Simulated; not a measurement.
Task: Coulomb parameter of the 3d shell of the chromium ion Cr+ in the model configuration [Ar] 3d4 4p1, as a second difference U = [E(n + 0.5) + E(n - 0.5) - 2 E(n)] / (0.5)^2 with all orbitals relaxed. "Bare": the charge of the atom changes with n. "Screened": the 4p shell takes up the change at fixed total charge, which measures U(3d,3d) + U(4p,4p) - 2 U(3d,4p). Method: scalar-relativistic Kohn-Sham, PBE, spin-unpolarised, spherical densities, point nucleus; computed with a radial shooting solver on a logarithmic mesh with Libxc functionals. Estimate both.

Result: U(bare) = 12.855 eV, U(screened by 4p) = 4.058 eV, against the Slater integral F0(3d,3d) = 20.180 eV with frozen orbitals.

Time and hardware: 5 timed runs behind this took 0.08 to 0.09 s of wall time each (median 0.09 s), on one thread (processor not recorded).
